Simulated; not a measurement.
Reaction (hydrogenolysis of the Si–N bond): `CO[Si]N` + H₂ → `CO[SiH]` + NH₃

Gas-phase electronic energies from the program, PBE0-D4/def2-TZVP geometries. CCSD(T)/CBS adds triple-zeta CCSD(T) − MP2 to the extrapolated MP2 energy (def2 sets, frozen cores). This one scheme is used for every species. DFT in def2-TZVPP. Each species was taken in one conformer, which may not be the lowest.

```json
{"level": "B97M-V", "ΔE (kJ/mol)": "93.6"}
{"level": "B2PLYP", "ΔE (kJ/mol)": "97.7"}
{"level": "MP2/def2-SVP", "ΔE (kJ/mol)": "99.3"}
{"level": "MP2/CBS(def2)", "ΔE (kJ/mol)": "109.6"}
```

(1) What does CCSD(T)/CBS give? (Estimate.)

Largest T1 diagnostic among the species: 0.015.

Results:

(1) The calculation gave: +99.4 kJ/mol. The listed levels differ from it by -5.8, -1.7, -0.1, 10.2 kJ/mol.

Leaving LDA and LC-ωPBE aside and taking each functional with its dispersion term where it has one, the values, not all of them listed here, spread over 13.8 kJ/mol, from B97M-V to r2SCAN-D4. LDA lies +10.9 kJ/mol from PBE without D4. The D4 term adds +5.9 kJ/mol with B3LYP and +3.2 kJ/mol with PBE0; it sums over pairs of atoms, weighted by their polarisabilities, and B3LYP, whose exchange is more repulsive, gets the larger term. At CCSD(T), def2-SVP lies −11.1 kJ/mol from the extrapolated value and def2-TZVPP −3.9 kJ/mol.

B3LYP here is the variant with VWN-RPA as its local correlation; programs differ in this.

CCSD(T)/CBS has its own doubt, a few kJ/mol and more with outer-core shells, so smaller differences from it don't rank the levels.

Wall times of runs on species here (2 to 9 atoms): CCSD(T)/def2-SVP single point (4 runs), 0.1 to 2 s each; LC-wPBE/def2-TZVPP single point (2 runs), 0.75 to 1.2 s each; PBE0-D4/def2-TZVP relaxation (4 runs), 0.15 to 11 s each; PBE0-D4/def2-TZVP vibrational analysis (4 runs), 0.15 to 50 s each. They ran on 2 to 4 threads of AMD EPYC 7R13 or Arm Neoverse V2 (where recorded). Some hosts were shared with other jobs. The program was a development build.
